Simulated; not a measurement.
`C[N]=[W](=[N]C)([O]C)[O]C` + `NB(F)F` → `CNB(F)F` + `C[N]=[W]([OH])(=[N]C)[O]C`  (substitution at a C–O bond)

Program: an electronic-structure code. Geometries: PBE0-D4/def2-TZVP. ΔE: electronic, gas phase. CBS: MP2 limit from def2 TZ/QZ plus the TZ coupled-cluster correction, frozen cores. DFT in def2-TZVPP. HSE06 is defined as in plane-wave codes. Elements past krypton have def2 core potentials. For W outer-core shells are correlated without core-valence functions, which leaves a few kJ/mol of doubt a bond. One conformer a species, not always the lowest.

| level | ΔE (eV) |
| --- | --- |
| PBE0-D4 | -0.16 |
| r2SCANh | -0.16 |
| HSE06 | -0.18 |
| MP2/CBS(def2) | -0.17 |

Problem. What does CCSD(T)/CBS give? (An estimate is asked.)

Solution. The program gave: -0.17 eV. The listed levels differ from it by 0.01, 0.01, -0.01, 0.00 eV.

Largest T1 diagnostic among the species: 0.018.

At CCSD(T), def2-SVP lies +0.08 eV from the extrapolated value and def2-TZVPP +0.03 eV. Leaving LDA and LC-ωPBE aside and taking each functional with its dispersion term where it has one, the values, not all of them listed here, spread over 0.07 eV, from ωB97M-V to BLYP-D4.

CCSD(T)/CBS has its own doubt, a few kJ/mol and more with outer-core shells, so smaller differences from it don't rank the levels.

Wall times of runs on species here (6 to 21 atoms): BLYP-D4/def2-TZVPP single point (4 runs), 1.7 to 12 s each on 2 to 4 threads, plus one NVIDIA H100 GPU for 2 of the runs; PBE0-D4/def2-TZVP vibrational analysis (2 runs), 53 s to 2.9 min each on 2 threads. The processor was AMD EPYC 7R13 (where recorded). Some hosts and some GPUs were shared, so the times are rough. The program was a development build.
